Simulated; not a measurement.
Ideal-gas functions of H5NOSSi, SMILES `N[SiH](O)S` at 400 K and 1 bar, from a frequency run at PBE0-D4/def2-TZVP.

Molar mass 95.2 g/mol, point group C1 (symmetry number 1), electronic degeneracy 1, moments of inertia 81.271, 150.127, 207.78 u Å². Harmonic wavenumbers (cm⁻¹, unscaled): 126, 191, 238, 248, 301, 343, 389, 507, 702, 742, 807, 845, 859, 908, 974, 1573, 2223, 2713, 3604, 3703, 3913.

Use S(trans) = R[1.5 ln M + 2.5 ln T − 1.1517]; rotational temperatures θ = 24.2544 K / I; S(rot) = R[ln(√π/σ · √(T³/θAθBθC)) + 1.5]; for each mode x = 1.438777 ν̃/T, S = R[x/(eˣ − 1) − ln(1 − e⁻ˣ)] and H = RT x/(eˣ − 1); 1 cm⁻¹ = 0.0119627 kJ/mol; R = 8.31446 J/(mol·K).

**Question.** By hand: the entropy, in J/(mol·K).

**Answer.** Translation 171.8. Rotation: θ = 0.2984, 0.1616, 0.1167 K, giving 113.5. Vibration, mode by mode: 14.97, 11.60, 9.86, 9.53, 8.05, 7.08, 6.17, 4.38, 2.52, 2.25, 1.87, 1.68, 1.61, 1.40, 1.16, 0.19, 0.03, 0.01, 0.00, 0.00, 0.00, in all 84.3. Electronic 0.0. Sum 369.6 J/(mol·K).

**Question.** By hand: H − E and G − E in kJ/mol, counted from the electronic energy.

**Answer.** Zero-point energy ½ × 25909 × 0.0119627 = 155.0; thermal vibration 19.1; translation, rotation and pV give 4 RT = 13.3. H − E = 187.4 kJ/mol, and G − E = 187.4 − 400 × 369.6/1000 = 39.6 kJ/mol.

Vibration gives 23 % of the entropy, 15.0 J/(mol·K) of it from the mode under 150 cm⁻¹: soft modes count most, and the harmonic formula is weakest for them. The sum counts one conformer and one mirror image; others add a mixing term.

Wall times of runs on this molecule (9 atoms): PBE0-D4/def2-TZVP relaxation, 42 s; PBE0-D4/def2-TZVP vibrational analysis, 2.4 min. They ran on 2 threads of Arm Neoverse V1. The hosts were shared, and the program was a development build.
